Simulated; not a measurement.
`C[O][Ti]([OH])([F])[F]` + `[SiH3][O][Ga]([Cl])[Cl]` → `C[O][Ti]([OH])([F])[O][SiH3]` + `[F][Ga]([Cl])[Cl]`  (redistribution)

Gas-phase electronic energies from the program, PBE0-D4/def2-TZVP geometries. CCSD(T)/CBS adds triple-zeta CCSD(T) − MP2 to the extrapolated MP2 energy (def2 sets, frozen cores). DFT in def2-TZVPP. B3LYP here is the variant with VWN-RPA as its local correlation; programs differ in this. For Ga, Ti outer-core shells are correlated without core-valence functions, which leaves a few kJ/mol of doubt a bond. Scalar relativity is left out up to krypton. Each species was taken in one conformer, which may not be the lowest.

```json
{"level": "PBE-D4", "ΔE (kJ/mol)": "16.8", "difference from CCSD(T)/CBS": "4.1"}
{"level": "PBE0-D4", "ΔE (kJ/mol)": "16.4", "difference from CCSD(T)/CBS": "3.7"}
{"level": "ωB97M-V", "ΔE (kJ/mol)": "16.8", "difference from CCSD(T)/CBS": "4.1"}
{"level": "B2PLYP", "ΔE (kJ/mol)": "14.3", "difference from CCSD(T)/CBS": "1.6"}
{"level": "PBE", "ΔE (kJ/mol)": "16.7", "difference from CCSD(T)/CBS": "4.0"}
{"level": "B3LYP", "ΔE (kJ/mol)": "13.9", "difference from CCSD(T)/CBS": "1.2"}
{"level": "MP2/def2-TZVPP", "ΔE (kJ/mol)": "14.5", "difference from CCSD(T)/CBS": "1.8"}
{"level": "CCSD/def2-TZVPP", "ΔE (kJ/mol)": "13.9", "difference from CCSD(T)/CBS": "1.2"}
{"level": "CCSD(T)/def2-TZVPP", "ΔE (kJ/mol)": "13.6", "difference from CCSD(T)/CBS": "0.9"}
{"level": "HF/def2-QZVPP", "ΔE (kJ/mol)": "10.3", "difference from CCSD(T)/CBS": "-2.4"}
{"level": "CCSD(T)/CBS", "ΔE (kJ/mol)": "12.7", "difference from CCSD(T)/CBS": "0"}
```

Largest T1 diagnostic among the species: 0.023, so the coupled-cluster value is less sure than usual.

CCSD(T)/CBS has its own doubt, a few kJ/mol and more with outer-core shells, so smaller differences from it don't rank the levels.

Wall times of runs on species here (4 to 14 atoms): PBE0-D4/def2-TZVPP single point (4 runs), 1.8 to 4.5 s each on 2 to 4 threads, plus one NVIDIA H100 GPU for 2 of the runs; PBE0-D4/def2-TZVP vibrational analysis (3 runs), 30 s to 2.7 min each on 2 to 4 threads, plus one NVIDIA H100 GPU for one of the runs. They ran on AMD EPYC 7R13 or Arm Neoverse V1 (where recorded). Some hosts and some GPUs were shared with other jobs. The program was a development build.
